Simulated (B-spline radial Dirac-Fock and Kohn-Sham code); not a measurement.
## Elastic scattering of 68.9 eV electrons by the free radium atom

Method: relativistic (Dirac) partial waves in the static field of the Dirac-Fock atom with Furness-McCarthy exchange, without polarisation or absorption potentials. Computed with an atomic code on a B-spline grid. Below a few hundred eV the neglected polarisation potential matters, most of all at small angles.

The run's input, task.json:

```json
{"items": [{
  "Z": 88,
  "q": 0,
  "cfg": [[1, 0, 2], [2, 0, 2], [2, 1, 6], [3, 0, 2], [3, 1, 6], [3, 2, 10], [4, 0, 2], [4, 1, 6], [4, 2, 10], [4, 3, 14], [5, 0, 2], [5, 1, 6], [5, 2, 10], [6, 0, 2], [6, 1, 6], [7, 0, 2]],
  "A": 226,
  "rrms": 5.7211,
  "do": "elastic",
  "energies": [[68.9, 0]],
  "theta": [5, 10, 15, 20, 25, 30, 35, 40, 45, 50, 55, 60, 65, 70, 75, 80, 85, 90, 95, 100, 105, 110, 115, 120, 125, 130, 135, 140, 145, 150, 155, 160, 165, 170, 175]
}]}
```

Launch: `python xray2_run.py task.json out`

```tsv
θ (°)	dσ/dΩ (a₀²/sr)	Sherman function
5	192	0.002
10	104	0.003
15	39.9	0.003
20	11.4	-0.014
25	2.59	-0.117
30	1.30	-0.227
35	2.00	-0.085
40	2.68	0.003
45	2.75	0.065
50	2.27	0.134
55	1.57	0.234
60	0.983	0.371
65	0.682	0.446
70	0.675	0.301
75	0.835	0.096
80	1.00	-0.045
85	1.08	-0.144
90	1.05	-0.225
95	1.01	-0.279
100	1.08	-0.267
105	1.32	-0.195
110	1.71	-0.114
115	2.14	-0.055
120	2.40	-0.016
125	2.35	0.012
130	1.92	0.038
135	1.23	0.070
140	0.511	0.138
145	0.116	0.274
150	0.340	-0.053
155	1.33	-0.050
160	3.02	-0.033
165	5.10	-0.021
170	7.11	-0.013
175	8.57	-0.006
```

The total elastic cross section is 46.7 a₀², the first transport cross section 20.7 a₀² and the second, weighted with (3/2) sin²θ, 18.6 a₀². The mean deflection is ⟨1 − cos θ⟩ = 0.444, and 23 % of the collisions scatter beyond 90°.

On this grid of angles the cross section has minima near 30°, 70°, 95°, 145°, from interference among the few low partial waves with large phase shifts.
